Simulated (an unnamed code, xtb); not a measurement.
## Relative energy of two structures of GaHNOP

Structure I: a singlet given by its coordinates. Structure II: `O=P[NH][Ga]`, a singlet. Both are isolated molecules in the gas phase, relaxed with PBE0-D3(BJ)/def2-SVP; the shapes shown needn't be the lowest conformers.

I (Å):

```xyz
5

Ga   -3.3622    0.3592    1.7311
N    -1.4398   -0.6735    1.7570
O    -2.1524    0.8611    0.0288
P    -0.9266   -0.0220    0.3805
H    -0.8758   -1.3304    2.2926
```

Close contacts (Å): Ga1–N2 2.18, Ga1–O3 2.15, Ga1–P4 2.81, N2–P4 1.61, O3–P4 1.55, N2–H5 1.02.

II (Å):

```xyz
5

Ga   -0.1194   -2.6595   -0.0690
N     0.2758   -0.7939   -0.4302
O     0.0782    1.7967   -0.5282
P    -0.6257    0.5681   -0.0503
H     1.1489   -0.5627   -0.9210
```

Task: Estimate E(II) − E(I) at the level CCSD(T)/def2-TZVP.

Result: Calculated at CCSD(T)/def2-TZVP: E(II) − E(I) = +0.398 eV, so structure I lies lower.

The same difference at several levels:

| level | geometry | E(II) − E(I) (eV) | departure from the last row (eV) | job, with rough time for the two |
| --- | --- | --- | --- | --- |
| PBE0-D3(BJ)/def2-SVP | PBE0-D3(BJ)/def2-SVP | +0.388 | −0.010 | optimisation, 24 s |
| HF/def2-TZVP | PBE0-D3(BJ)/def2-SVP | +0.309 | −0.089 | part of the CCSD(T) run |
| MP2/def2-TZVP | PBE0-D3(BJ)/def2-SVP | +0.391 | −0.007 | part of the CCSD(T) run |
| CCSD(T)/def2-TZVP | PBE0-D3(BJ)/def2-SVP | +0.398 |  | single point, 54 s |

None of the levels shown reverses the order. The largest departure from CCSD(T)/def2-TZVP is that of HF/def2-TZVP, 0.089 eV. Levels run at GFN2-xTB geometries aren't shown.

With harmonic frequencies from PBE0-D3(BJ)/def2-SVP (ideal gas, rigid rotor, one conformer each, 298.15 K, 1 atm): on the last row, ΔE + ΔZPE = +0.395, ΔH = +0.398, ΔG = +0.380 eV.

The correlated steps freeze 16 core orbitals; the filled d shell of Ga is correlated, in a basis made for valence electrons. Codes used: unnamed code; the last row on 2 threads of Arm Neoverse V1 on a shared host.
